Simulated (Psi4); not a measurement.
F6In2, singlet, at a GFN2-xTB geometry (such geometries of metal compounds can be far from the true shape) (core potentials on In); B3LYP5/def2-SVP run with Psi4 1.11.

Psi4 was given this input:
```
memory 2 GB

molecule {
0 1
  In    1.74099169   -0.01457952   -0.01075357
  In   -1.74099169    0.01457952    0.01075357
  F     0.01100929    1.31810804   -0.00467725
  F     2.57153792    0.70450355    1.59715992
  F     2.53945477   -0.74730434   -1.62872896
  F    -0.01100929   -1.31810804    0.00467725
  F    -2.55148641   -0.69320596    1.63384055
  F    -2.55950628    0.73600675   -1.60227151
}

set basis def2-svp

energy('b3lyp5')
print_variables()
```

**Question.** What does Psi4 print? Leave out banner, timings and long lists.

**Answer.** 
```
   => Loading Basis Set <=

    Name: DEF2-SVP
    Role: ORBITAL
    Keyword: BASIS

    !!!  WARNING: ECP capability is in beta. Please check occupations closely.  !!!

         ---------------------------------------------------------
                                   SCF
               by Justin Turney, Rob Parrish, Andy Simmonett
                          and Daniel G. A. Smith
                              RKS Reference
         ---------------------------------------------------------

  ==> Geometry <==

    Molecular point group: c1
    Full point group: C1

    Geometry (in Angstrom), charge = 0, multiplicity = 1:

       Center              X                  Y                   Z               Mass
    ------------   -----------------  -----------------  -----------------  -----------------
         IN           1.740991690000    -0.014579520000    -0.010753570000   114.903878776000
         IN          -1.740991690000     0.014579520000     0.010753570000   114.903878776000
         F            0.011009290000     1.318108040000    -0.004677250000    18.998403162730
         F            2.571537920000     0.704503550000     1.597159920000    18.998403162730
         F            2.539454770000    -0.747304340000    -1.628728960000    18.998403162730
         F           -0.011009290000    -1.318108040000     0.004677250000    18.998403162730
         F           -2.551486410000    -0.693205960000     1.633840550000    18.998403162730
         F           -2.559506280000     0.736006750000    -1.602271510000    18.998403162730

  Running in c1 symmetry.

  Rotational constants: A =      0.05549  B =      0.01298  C =      0.01212 [cm^-1]
  Rotational constants: A =   1663.58564  B =    389.22702  C =    363.23950 [MHz]
  Nuclear repulsion =  715.205553165831702

  Charge       = 0
  Multiplicity = 1
  Electrons    = 96
  Nalpha       = 48
  Nbeta        = 48

  ==> Algorithm <==

  SCF Algorithm Type is DF.
  DIIS enabled.
  MOM disabled.
  Fractional occupation disabled.
  Guess Type is SAD.
  Energy threshold   = 1.00e-06
  Density threshold  = 1.00e-06
  Integral threshold = 1.00e-12

  ==> Primary Basis <==

  Basis Set: DEF2-SVP
    Blend: DEF2-SVP
    Number of shells: 56
    Number of basis functions: 136
    Number of Cartesian functions: 146
    Spherical Harmonics?: true
    Max angular momentum: 2

  Core potential: DEF2-SVP
    Number of shells: 8
    Number of ECP primitives: 36
    Number of ECP core electrons: 56
    Max angular momentum: 3

  ==> DFT Potential <==

   => LibXC <=

    Version 7.1.2
    S. Lehtola, C. Steigemann, M. J. T. Oliveira, and M. A. L. Marques,  SoftwareX 7, 1–5 (2018) (10.1016/j.softx.2017.11.002)

   => Composite Functional: B3LYP5 <=

    B3LYP5 Hyb-GGA Exchange-Correlation Functional

    P. J. Stephens, F. J. Devlin, C. F. Chabalowski, and M. J. Frisch,  J. Phys. Chem. 98, 11623 (1994) (10.1021/j100096a001)

    Deriv               =              1
    GGA                 =           TRUE
    Meta                =          FALSE

    Exchange Hybrid     =           TRUE
    MP2 Hybrid          =          FALSE

   => Exchange Functionals <=

    0.0800   Slater exchange
    0.7200         Becke 88

   => Exact (HF) Exchange <=

    0.2000               HF

   => Correlation Functionals <=

    0.1900   Vosko, Wilk & Nusair (VWN5)
    0.8100   Lee, Yang & Parr

   => LibXC Density Thresholds  <==

    XC_HYB_GGA_XC_B3LYP5:  1.00E-15

   => Molecular Quadrature <=

    Radial Scheme          =       TREUTLER
    Pruning Scheme         =           NONE
    Nuclear Scheme         =       TREUTLER

    Blocking Scheme        =         OCTREE
    BS radius alpha        =              1
    Pruning alpha          =              1
    Radial Points          =             75
    Spherical Points       =            302
    Total Points           =         172631
    Total Blocks           =           1322
    Max Points             =            256
    Max Functions          =            112
    Weights Tolerance      =       1.00E-15

   => Loading Basis Set <=

    Name: (DEF2-SVP AUX)
    Role: JKFIT
    Keyword: DF_BASIS_SCF

  ==> Integral Setup <==

  SCF_SUBTYPE=INCORE selected. In-core MEM_DF algorithm will be used.
  Using in-core AOs.

  ==> MemDFJK: Density-Fitted J/K Matrices <==

    J tasked:                   Yes
    K tasked:                   Yes
    wK tasked:                   No
    Algorithm:                 Core
    Schwarz Cutoff:           1E-12
    Mask sparsity (%):      13.8192
    Fitting Condition:        1E-10

   => Auxiliary Basis Set <=

  Basis Set: (DEF2-SVP AUX)
    Blend: DEF2-UNIVERSAL-JKFIT
    Number of shells: 242
    Number of basis functions: 898
    Number of Cartesian functions: 1176
    Spherical Harmonics?: true
    Max angular momentum: 5

  Minimum eigenvalue in the overlap matrix is 2.5414160200E-02.
  Reciprocal condition number of the overlap matrix is 6.4120469657E-03.
    Using symmetric orthogonalization.

  ==> Pre-Iterations <==

  SCF Guess: Superposition of Atomic Densities via on-the-fly atomic UHF (no occupation information).

   -------------------------
    Irrep   Nso     Nmo
   -------------------------
     A        136     136
   -------------------------
    Total     136     136
   -------------------------

  ==> Iterations <==

                           Total Energy        Delta E     RMS |[F,P]|

   @DF-RKS iter SAD:  -975.79133320815026   -9.75791e+02   0.00000e+00
   @DF-RKS iter   1:  -978.39631264731781   -2.60498e+00   7.82956e-03 DIIS/ADIIS
   @DF-RKS iter   2:  -977.27702592380001    1.11929e+00   1.53371e-02 DIIS/ADIIS
   @DF-RKS iter   3:  -978.77653002356851   -1.49950e+00   1.54335e-03 DIIS/ADIIS
   @DF-RKS iter   4:  -978.78651213535852   -9.98211e-03   9.41867e-04 DIIS/ADIIS
   @DF-RKS iter   5:  -978.79189369628011   -5.38156e-03   1.35588e-04 DIIS/ADIIS
   @DF-RKS iter   6:  -978.79201266330051   -1.18967e-04   2.08905e-05 DIIS
   @DF-RKS iter   7:  -978.79201570656653   -3.04327e-06   5.39280e-06 DIIS
   @DF-RKS iter   8:  -978.79201587325770   -1.66691e-07   1.91382e-06 DIIS
   @DF-RKS iter   9:  -978.79201589859088   -2.53332e-08   1.48574e-07 DIIS
  Energy and wave function converged.

  ==> Post-Iterations <==

   Electrons on quadrature grid:
      Ntotal   =   95.9997225754 ; deviation = -2.774e-04

    Orbital Energies [Eh]
    ---------------------

    Doubly Occupied:

[...]
    Virtual:

[...]
     136A     60.808723

    Final Occupation by Irrep:
              A
    DOCC [    48 ]
    NA   [    48 ]
    NB   [    48 ]

  @DF-RKS Final Energy:  -978.79201589859088

   => Energetics <=

    Nuclear Repulsion Energy =            715.2055531658317022
    One-Electron Energy =               -2934.1704789013001573
    Two-Electron Energy =                1317.9849732189127280
    DFT Exchange-Correlation Energy =     -77.8120633820349923
    Empirical Dispersion Energy =           0.0000000000000000
    VV10 Nonlocal Energy =                  0.0000000000000000
    Total Energy =                       -978.7920158985908756

Computation Completed

Properties will be evaluated at   0.000000,   0.000000,   0.000000 [a0]

Properties computed using the SCF density matrix

 Multipole Moments:

 ------------------------------------------------------------------------------------
     Multipole            Electronic (a.u.)      Nuclear  (a.u.)        Total (a.u.)
 ------------------------------------------------------------------------------------

 L = 1.  Multiply by 2.5417464519 to convert [e a0] to [Debye]
 Dipole X            :          0.0000158            0.0000000            0.0000158
 Dipole Y            :         -0.0000084           -0.0000000           -0.0000084
 Dipole Z            :         -0.0000009           -0.0000000           -0.0000009
 Magnitude           :                                                    0.0000179

 ------------------------------------------------------------------------------------

  Variable Map:
  ----------------------------------------------------------------------------
[...]
  Array Variable Map:
  ----------------------------------------------------------------------------
[...]
[...]
```
